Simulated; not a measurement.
Reactions of CH₇GeNSi, SMILES `[GeH3][SiH]1CN1`.

Gas-phase electronic energies from the program, PBE0-D4/def2-TZVP geometries. CCSD(T)/CBS is the MP2 limit (def2-TZVPP, def2-QZVPP) plus CCSD(T) − MP2 in def2-TZVPP, frozen cores. This one scheme is used for every species, atoms too. Open shells (•) are unrestricted, without spin–orbit coupling. Spin–orbit coupling would lower the free atoms: a little for C, Si; clearly for Ge. For Ge outer-core shells are correlated without core-valence functions, so the limit isn't a true one: a few kJ/mol of doubt a bond, and 10 to 20 or more in all where bonds break to atoms. Scalar relativity is left out up to krypton. Each species was taken in one conformer, which may not be the lowest.

Task: Order these by ΔE at CCSD(T)/CBS, lowest first. (Best estimate.)
A. `[GeH3][SiH]1CN1` + `NC=O` → `O=C[NH][GeH3]` + `C1N[SiH2]1`
B. `[GeH3][SiH]1CN1` + `CO[SiH2]N` → `CO[SiH2][NH][GeH3]` + `C1N[SiH2]1`
C. `[GeH3][SiH]1CN1` → C• + Ge• + 7 H• + N• + Si•
D. `[GeH3][SiH]1CN1` + `BN` → `BN[SiH]1CN1` + GeH₄

Result: D (-36.0 kJ/mol), A (+4.1 kJ/mol), B (+13.8 kJ/mol), C (+3490.9 kJ/mol).

Largest T1 diagnostic: 0.016, for `NC=O`.

Wall-clock times of runs on species here: PBE0-D4/def2-TZVP relaxation (9 runs), 1.9 s to 2.6 min each. They ran on 2 to 4 threads of various AMD EPYC and Arm Neoverse processors (where recorded), plus one NVIDIA H100 GPU for 2 of the runs. Some shared hosts and GPUs; development build.
